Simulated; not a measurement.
Reaction (formal exchange of groups at the Se–C bond): `B[Se]C=O` + `[CH3][AlH2]` → `B[Se][AlH][CH3]` + `C=O`

Computed with an electronic-structure code on PBE0-D4/def2-TZVP structures; ΔE is electronic, products minus reactants. CCSD(T)/CBS adds triple-zeta CCSD(T) − MP2 to the extrapolated MP2 energy (def2 sets, frozen cores). This one scheme is used for every species. Functionals use def2-TZVPP. B3LYP here is the variant with VWN-RPA as its local correlation; programs differ in this. For Se outer-core shells are correlated without core-valence functions, which leaves a few kJ/mol of doubt a bond. Scalar relativity is left out up to krypton. One conformer a species, not always the lowest. Close contacts that the SMILES don't draw, and that count in the energies: H···Al 1.94 Å in `B[Se][AlH][CH3]`.

```csv
level,ΔE (kJ/mol),difference from CCSD(T)/CBS
PBE-D4,-116.8,18.5
r2SCAN-D4,-122.2,13.1
PBE0-D4,-127.6,7.7
B3LYP-D4,-112.7,22.6
ωB97X-V,-123.3,12.0
ωB97M-V,-128.0,7.3
B2PLYP,-117.8,17.5
PBE,-114.4,20.9
r2SCAN,-121.5,13.8
PBE0,-125.2,10.1
B3LYP,-108.8,26.5
HF/def2-TZVPP,-117.5,17.8
MP2/def2-TZVPP,-133.1,2.2
SCS-MP2/def2-TZVPP,-127.5,7.8
CCSD/def2-TZVPP,-129.5,5.8
CCSD(T)/def2-TZVPP,-129.5,5.8
HF/def2-QZVPP,-117.1,18.2
MP2/def2-QZVPP,-136.3,-1.0
SCS-MP2/def2-QZVPP,-130.4,4.9
HF/CBS(def2),-117.1,18.2
MP2/CBS(def2),-138.9,-3.6
CCSD/CBS(def2),-135.3,0.0
CCSD(T)/CBS,-135.3,0
```

Largest T1 diagnostic among the species: 0.016.

The D4 term adds −3.9 kJ/mol with B3LYP and −2.4 kJ/mol with PBE0; it sums over pairs of atoms, weighted by their polarisabilities, and B3LYP, whose exchange is more repulsive, gets the larger term. In def2-TZVPP, CCSD(T) changes the Hartree–Fock value by −12.1 kJ/mol (the triples alone add −0.0 kJ/mol) and MP2 changes it by −15.7 kJ/mol.

CCSD(T)/CBS has its own doubt, a few kJ/mol and more with outer-core shells, so smaller differences from it don't rank the levels.

Wall-clock times of runs on species here (4 to 10 atoms): PBE-D4/def2-TZVPP single point (4 runs), 0.4 to 3.5 s each on 2 to 4 threads; B97M-V/def2-TZVPP single point (3 runs), 1.1 to 15 s each on 2 threads; MP2/def2-QZVPP single point (2 runs), 18 to 27 s each on 2 to 4 threads; CCSD(T)/def2-QZVPP single point (2 runs), 7 s to 6.2 min each on 2 threads. They ran on Arm Neoverse V1 or Arm Neoverse V2 (where recorded). Some hosts were shared, and the program was a development build.
